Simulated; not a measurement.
Coupled-cluster diagnostics for In(NCMe)H3 (C2H6InN).

Geometry of the singlet (PBE-D4/def2-SVP):

Cartesian coordinates in Å:
```
In -1.3394 0.7153 -2.2220
N -0.1214 0.0618 -0.2151
C 0.4563 -0.2455 0.7504
C 1.1757 -0.6274 1.9525
H 1.9579 -1.3733 1.7082
H 0.4775 -1.0706 2.6902
H 1.6583 0.2608 2.4064
H -2.3703 1.8771 -1.4122
H -1.9637 -0.8847 -2.5657
H 0.0691 1.2864 -3.0928
```

In the def2 sets In takes a core potential; there is no spin–orbit coupling. Correlated methods freeze 7 core orbitals; core or outer-core shells of In are correlated, in sets that lack core-valence functions.

**Question.** Estimate the CCSD(T) correlation energy, the shares of MP2 and (T), T1 and the reference's ⟨S²⟩ for: charge 0, singlet, own geometry in def2-TZVPP; and the rough time on 4 threads of Arm Neoverse V1 on a shared host.

**Answer.** 
| state | basis | correlation (eV) | MP2 share (%) | (T) share (%) | T1 | ⟨S²⟩ (pure) | wall time |
| --- | --- | --- | --- | --- | --- | --- | --- |
| charge 0, singlet, own geometry | def2-TZVPP | -24.113 | 93.4 | 3.8 | 0.014 | 0.00 (0.00) | 5.9 min |
Customary marks for T1 are 0.02 (closed shells), 0.045 (open shells) and about 0.05 (3d metals). T1 stays under 0.02 throughout.
